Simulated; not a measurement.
Lr+, configuration [Rn] 5f14 7s1.5 7p0.5 (fractional occupations, a model configuration). Method: Dirac Kohn-Sham, LDA (Slater exchange, Perdew-Wang correlation), spin-unpolarised, spherical densities, point nucleus; open shells fill j = l - 1/2 first; computed with a radial shooting solver on a logarithmic mesh with Libxc functionals.

Unscreened Slater integrals over Kohn-Sham orbitals (cm^-1). Large and small components are both included. Empty in this configuration: 7p3/2.

| integral | value |
|---|---|
| F0(7p1/2,7p1/2) | 51319 |
| F0(7p1/2,7s1/2) | 56060 |
| G1(7p1/2,7s1/2) | 36343 |
| F0(7p1/2,5f7/2) | 66002 |
| G4(7p1/2,5f7/2) | 2440.0 |
| F0(7p1/2,5f5/2) | 66136 |
| G2(7p1/2,5f5/2) | 2599.2 |
| F0(7p1/2,7p3/2) | 46570 |
| G2(7p1/2,7p3/2) | 23340 |
| F0(7s1/2,7s1/2) | 63058 |
| F0(7s1/2,5f7/2) | 79977 |
| G3(7s1/2,5f7/2) | 4205.9 |
| F0(7s1/2,5f5/2) | 80195 |
| G3(7s1/2,5f5/2) | 3917.5 |
| F0(7s1/2,7p3/2) | 49644 |
| G1(7s1/2,7p3/2) | 23533 |
| F0(5f7/2,5f7/2) | 198460 |
| F2(5f7/2,5f7/2) | 97755 |
| F4(5f7/2,5f7/2) | 63753 |
| F6(5f7/2,5f7/2) | 46811 |
| F0(5f7/2,5f5/2) | 201770 |
| F2(5f7/2,5f5/2) | 99503 |
| F4(5f7/2,5f5/2) | 64952 |
| G2(5f7/2,5f5/2) | 99301 |
| G4(5f7/2,5f5/2) | 64846 |
| G6(5f7/2,5f5/2) | 47643 |
| F0(5f7/2,7p3/2) | 56222 |
| F2(5f7/2,7p3/2) | 7735.7 |
| G2(5f7/2,7p3/2) | 2034.0 |
| G4(5f7/2,7p3/2) | 1791.1 |
| F0(5f5/2,5f5/2) | 205230 |
| F2(5f5/2,5f5/2) | 101440 |
| F4(5f5/2,5f5/2) | 66305 |
| F0(5f5/2,7p3/2) | 56320 |
| F2(5f5/2,7p3/2) | 7449.9 |
| G2(5f5/2,7p3/2) | 1944.3 |
| G4(5f5/2,7p3/2) | 1711.0 |
| F0(7p3/2,7p3/2) | 43246 |
| F2(7p3/2,7p3/2) | 23778 |

Run time: the run behind this needed 0.22 s of wall time on one thread of Arm Neoverse V2. The host was shared, so the time is rough.
